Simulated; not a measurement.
Calculated with an electronic-structure code (gas phase, PBE0-D4/def2-TZVP geometries, no zero-point term in ΔE). CBS: MP2 limit from def2 TZ/QZ plus the TZ coupled-cluster correction, frozen cores. This one scheme is used for every species.

Reaction (formal exchange of groups at the Si–C bond): `C#C[Si](C)(C)Cl` + CH₄ → chlorotrimethylsilane + acetylene

```csv
species,SCS-MP2/def2-QZVPP energy (Eh)
`C#C[Si](C)(C)Cl`,-905.16413
CH₄,-40.43589
`C[Si](C)(C)Cl`,-868.39698
`C#C`,-77.18507
```

Task: Work out ΔE.

Result: ΔE = (-868.39698) + (-77.18507) − (-905.16413) − (-40.43589) = 0.01797 Eh = +11.3 kcal/mol. CCSD(T)/CBS gives +10.1 kcal/mol.

Largest T1 diagnostic among the species: 0.013.

Wall times of runs on species here: MP2/def2-QZVPP single point (2 runs), 3.7 to 41 s each. They ran on 2 to 4 threads of AMD EPYC 7R13 or Arm Neoverse V1, plus one NVIDIA H100 GPU for one of the runs. Shared hosts and GPUs; development build.
